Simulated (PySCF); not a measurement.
A series of related molecules.

All values: B3LYP/def2-SVPD (PySCF) at PBE0-D3(BJ)/def2-SVP geometries, gas phase, one conformer each. Core orbitals are frozen in the response; Δα² is half the sum of the squared differences of the principal polarisabilities. The calculation is non-relativistic, for germanium too.

Problem. Rank by HOMO energy, highest first.
A. `N#CC[SiH2][SiH2][GeH3]`
B. `S[SiH2][SiH2][GeH3]`
C. `C1CC(C1)[SiH2][SiH2][GeH3]`

Solution. B (-7.10 eV), C (-7.45 eV), A (-7.94 eV).

Problem. Rank by vertical ionisation energy (ΔSCF), lowest first.
A. `OB(O)[SiH2][SiH2][GeH3]`
B. `[GeH3][SiH2][SiH2]CC#N`
C. `S[SiH2][SiH2][GeH3]`

Solution. C (9.13 eV), A (9.34 eV), B (9.87 eV).

All values together:

```json
{"SMILES": "S[SiH2][SiH2][GeH3]", "formula": "GeH8SSi2", "μ (D)": "1.17", "HOMO (eV)": "-7.10", "LUMO (eV)": "-0.90", "α (Å³)": "17.35", "Δα (Å³)": "4.74", "electrons": "84", "α per electron (Å³)": "0.207", "ΔSCF removal energy (eV)": "9.13"}
{"SMILES": "OB(O)[SiH2][SiH2][GeH3]", "formula": "BGeH9O2Si2", "μ (D)": "3.52", "HOMO (eV)": "-7.42", "LUMO (eV)": "-0.85", "α (Å³)": "17.86", "Δα (Å³)": "6.27", "electrons": "90", "α per electron (Å³)": "0.198", "ΔSCF removal energy (eV)": "9.34"}
{"SMILES": "N#CC[SiH2][SiH2][GeH3]", "formula": "C2H9GeNSi2", "μ (D)": "3.62", "HOMO (eV)": "-7.94", "LUMO (eV)": "-0.85", "α (Å³)": "17.77", "Δα (Å³)": "3.06", "electrons": "88", "α per electron (Å³)": "0.202", "ΔSCF removal energy (eV)": "9.87"}
{"SMILES": "[GeH3][SiH2][SiH2]C1CCC1", "formula": "C4H14GeSi2", "μ (D)": "1.07", "HOMO (eV)": "-7.45", "LUMO (eV)": "-0.40", "α (Å³)": "20.84", "Δα (Å³)": "6.38", "electrons": "98", "α per electron (Å³)": "0.213", "ΔSCF removal energy (eV)": "9.19"}
```

Conformers: `[SH:1][SiH2:2][SiH2:3][GeH3:4]` with H–S1–Si2–Si3 -52°, S1–Si2–Si3–Ge4 58°; `[OH:1][B:2]([OH:3])[SiH2:4][SiH2:5][GeH3:6]` with H–O1–B2–O3 0°, O1–B2–O3–H 0°, O1–B2–Si4–Si5 -179°, B2–Si4–Si5–Ge6 -5°; `[N:1]#[C:2][CH2:3][SiH2:4][SiH2:5][GeH3:6]` with C2–C3–Si4–Si5 -49°, C3–Si4–Si5–Ge6 -46°; `[GeH3:1][SiH2:2][SiH2:3][CH:4]1[CH2:5][CH2:6][CH2:7]1` with Ge1–Si2–Si3–C4 -53°, Si2–Si3–C4–C5 76°, Si3–C4–C5–C6 101°, C4–C5–C6–C7 16°, C5–C6–C7–C4 -16°, Si3–C4–C7–C6 -100°.

Time and hardware: 4 timed runs behind this (TDDFT B3LYP/def2-SVPD; inputs of 12 to 21 atoms) took 2.1 to 14 min of wall time each, on one thread of Arm Neoverse N1. The hosts were shared with other jobs, which can slow a run.
